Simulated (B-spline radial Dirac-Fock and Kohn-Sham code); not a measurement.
**Electron momentum distribution of Po⁶⁸⁺: Compton profiles**

System: the Po⁶⁸⁺ ion in the configuration [Ne] 3s2 3p4.

The run's input, task.json:

```json
{"items": [{
  "Z": 84,
  "q": 68,
  "cfg": [[1, 0, 2], [2, 0, 2], [2, 1, 6], [3, 0, 2], [3, 1, 4]],
  "A": 209,
  "rrms": 5.5628,
  "do": ["scatter"],
  "s": [0.0, 0.05, 0.1, 0.15, 0.2, 0.25, 0.3, 0.35, 0.4, 0.45, 0.5, 0.6, 0.7, 0.8, 0.9, 1.0, 1.1, 1.2, 1.4, 1.6, 1.8, 2.0, 2.5, 3.0, 3.5, 4.0, 5.0, 6.0],
  "pz": [0, 0.1, 0.2, 0.3, 0.4, 0.5, 0.6, 0.8, 1.0, 1.2, 1.4, 1.6, 1.8, 2.0, 2.5, 3.0, 4.0, 5.0, 7.0, 10.0, 15.0, 20.0, 30.0, 40.0, 60.0, 100.0],
  "hv_scatter": [1000, 5000, 20000, 30000, 50000, 100000, 200000, 1000000]
}]}
```

Command: `python xray_run.py task.json out`

Method: the impulse approximation on configuration-average Dirac-Fock orbitals. Computed with a radial finite-basis atomic code. pz is in atomic units of momentum; subshell profiles are per electron, for a selection of subshells; open shells are spread over both j values by their weights.

| pz | J total | J 2p1/2 | J 3s1/2 | J 3p1/2 | J 3p3/2 |
| --- | --- | --- | --- | --- | --- |
| 4 | 0.4038 | 0.0145 | 0.0449 | 0.0348 | 0.0371 |
| 5 | 0.3850 | 0.0145 | 0.0383 | 0.0340 | 0.0361 |
| 7 | 0.3403 | 0.0145 | 0.0253 | 0.0313 | 0.0324 |
| 10 | 0.2685 | 0.0142 | 0.0117 | 0.0240 | 0.0233 |
| 15 | 0.1762 | 0.0133 | 0.00555 | 0.0105 | 0.00873 |
| 20 | 0.1253 | 0.0117 | 0.00526 | 0.00346 | 0.00288 |
| 30 | 0.07093 | 0.00758 | 0.00194 | 0.00160 | 0.00199 |
| 40 | 0.03993 | 0.00422 | 0.000389 | 0.00132 | 0.00131 |
| 60 | 0.01461 | 0.00117 | 0.000184 | 0.000427 | 0.000292 |
| 100 | 0.003395 | 0.000127 | 7.77e-05 | 4.42e-05 | 1.78e-05 |

Q: What is the peak value J(0), and which subshell contributes most to it?

A: J(0) = 0.4402. The 3s1/2 subshell gives the largest part, 27 %.

Mean momentum ⟨p⟩ by subshell (a.u.): 1s1/2 94.4, 2s1/2 34.1, 2p1/2 44.4, 2p3/2 37.6, 3s1/2 18.7, 3p1/2 22.1, 3p3/2 20.2.
